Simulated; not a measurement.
The numbers below are computed, except where a source is named.
Lu+, 70 electrons, occupied as [Kr] 4d10 4f14 5s2 5p5 6s2 5f1 (not the ground configuration). Level of theory: Dirac Kohn-Sham, exchange-only LDA, spin-unpolarised, spherical densities, finite nucleus; open shells fill j = l - 1/2 first; Fermi nuclear charge, rms radius 5.37 fm (a radial shooting solver on a logarithmic mesh with Libxc functionals).

Normalised radial functions P(r) = r R(r) (large component), r in bohr:

```
   r/bohr * 5p3/2, o 6s1/2, + 5f5/2 (the largest magnitude, 0.97, reaches the edge; | marks zero, & curves that meet)
0.0007083                             &
0.0009912                             &o
 0.001387                             &o
 0.001941                             &o
 0.002716                             &o
 0.003801                             &o
 0.005276                             +*o
 0.007383                             +*o
  0.01033                             + &
  0.01446                             +o *
  0.02023                             +o  *
  0.02831                            o+    *
  0.03961                           o +     *
  0.05543                          o  +     *
  0.07757                           o + *
   0.1085                        *    + o
   0.1507                    *        +   o
   0.2109                        *    |+o
   0.2951                         o   |+     *
   0.4129                       o     |+            *
   0.5778                             |&  *
   0.8085             *               |+       o
    1.131  *                          +      o
    1.583      *                o    +|
    2.215            o     *       +  |
      3.1           o            + *  |
    4.338                   o +       *
    6.022                   +      o  *
    8.427                   +         &
    11.79                       +     &
     16.5                           + &
    23.09                             &
```

5p3/2: eigenvalue -46.550 eV, 3 radial nodes at r = 0.0855, 0.248, 0.622 bohr, <r> = 1.39 bohr, 90 % of the charge inside 2.03 bohr. 6s1/2: eigenvalue -14.943 eV, 5 radial nodes at r = 0.0232, 0.0922, 0.239, 0.552, 1.38 bohr, <r> = 2.97 bohr, 90 % of the charge inside 4.27 bohr. 5f5/2: eigenvalue -2.079 eV, 1 radial node at r = 1.09 bohr, <r> = 8.15 bohr, 90 % of the charge inside 12.4 bohr.

Cost: the calculation behind this took 0.23 s of wall time on one thread (processor not recorded).
